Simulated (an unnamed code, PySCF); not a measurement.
Noncovalent pair: GeH4 (SMILES [GeH4]) (first 5 atoms) with CH6Si (SMILES C[SiH3]); geometry from B3LYP-D3(BJ)/def2-TZVP.
(charge 0, multiplicity 1):
```xyz
13

Ge     0.1870    -0.1501     0.2054
H      0.7029    -1.1953     1.2046
H      0.8688    -0.3583    -1.1547
H      0.4969     1.2577     0.7319
H     -1.3327    -0.3117     0.0450
C     -1.2805     0.3308     3.9096
Si     0.4707    -0.0694     4.4523
H     -1.4430     1.4097     3.8847
H     -2.0057    -0.1043     4.5997
H     -1.4884    -0.0651     2.9145
H      1.4607     0.5862     3.5652
H      0.7077    -1.5328     4.4161
H      0.7007     0.4073     5.8383
```

Interaction energies are E(AB) − E(A) − E(B) at the monomers' geometry in the complex; basis-set methods are counterpoise corrected.

Correlated levels freeze the cores. Filled d and f shells under p-block atoms count as core. CBS: X⁻³ extrapolation of the correlation energy, Hartree–Fock from the larger set.

Run with the unnamed code (Gaussian basis) for Hartree–Fock, density functionals and correlated methods; PySCF for the dispersion terms. Each number belongs to the level named beside it.

The comparison value is -0.93 kcal/mol (MP2/CBS(def2-SVPD, def2-TZVPPD) + ΔCCSD(T)/def2-SVPD). It is a level with limits of its own, not the exact answer.

Problem. Order these levels by how close they come to the comparison value for the interaction energy, closest first: B3LYP/def2-TZVPPD, SVWN5/def2-TZVPPD, B2PLYP-D4/def2-TZVPPD, BLYP-D4/def2-TZVPPD. Give each level's value less the comparison value.

Solution. B2PLYP-D4/def2-TZVPPD (0.06 kcal/mol), BLYP-D4/def2-TZVPPD (-0.25 kcal/mol), SVWN5/def2-TZVPPD (-1.08 kcal/mol), B3LYP/def2-TZVPPD (1.94 kcal/mol)

The unnamed code is a first-principles code.
